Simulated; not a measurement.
Problem. Charge is removed step by step from the 3s1/2 level of Se+, starting from [Ar] 3d10 4s2 4p3. Level of theory: Dirac Kohn-Sham, PBE, spin-unpolarised, spherical densities, finite nucleus; open shells are shared between the two j in proportion to 2j + 1; Fermi nuclear charge, rms radius 4.14 fm (a radial shooting solver on a logarithmic mesh with Libxc functionals). At the starting occupation the eigenvalue is -223.93 eV. Estimate the energy to remove one whole electron from this level, the eigenvalue at the end, and how far E(n) bends from a straight line.

Solution. Delta-SCF 236.73 eV; final eigenvalue -249.91 eV; the deviation from the straight line is -3.250 eV at 0.5 electron removed, the largest on the grid computed. Slater's transition state (half an electron removed) gives 236.63 eV. Integrating minus the eigenvalue over the occupation (Janak's theorem) gives 236.73 eV. The mean slope of the eigenvalue, de/dn, is 26.0 eV per electron.

Time and hardware: 9 timed runs behind this needed 0.12 to 0.13 s of wall time each (median 0.13 s), on one thread (processor not recorded).
